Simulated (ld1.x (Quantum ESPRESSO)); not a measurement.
## Pseudopotential generation for Bi: ultrasoft, Wu–Cohen, fully relativistic.

bismuth (Bi), ultrasoft, made with ld1.x (Quantum ESPRESSO) 7.5 (Wu–Cohen, fully relativistic). Core [Xe] 4f14 5d10, reference 6s2 6p2.5 (charge +0.5). Waves: 6s (bound): rcut 1.80, rcutus 1.90 bohr; 6s channel at -0.65 Ry: rcut 1.80, rcutus 1.90 bohr; 6p (bound): rcut 0.75, rcutus 0.90 bohr; 6p channel at 0.7 Ry: rcut 0.75, rcutus 0.90 bohr. Local part: all-electron potential smoothed inside 1.30 bohr (lloc = -2). Core correction: none. Augmentation charge: built from norm-conserving waves at rcut, not smoothed further.

Open shells are filled in proportion to 2j + 1 (rel_dist='average').

All-electron outer shells of the reference configuration (Wu–Cohen, scalar-relativistic, ld1.x):

| shell | level (eV) | outermost node (bohr) | outermost maximum (bohr) |
| --- | --- | --- | --- |
| 5d | -30.91 | 0.51 | 1.03 |
| 6s | -18.23 | 0.98 | 1.86 |
| 6p | -7.91 | 1.14 | 2.41 |

Task: Does the generator finish with these settings?

Result: No. ld1.x (Quantum ESPRESSO) 7.5 stopped with "chargeps: negative rho": the pseudo-density turned negative during the self-consistent test, most likely because a state had been found with a wrong node count and its wave set to zero before. The 6p radius of 0.75 bohr lies inside the outermost node of the all-electron wave at 1.14 bohr. Before that it printed "Warning: n=2, l=1 expected 0 nodes, found 1".

Cost: the run behind this lasted 0.58 s of wall time on one thread (processor not recorded).
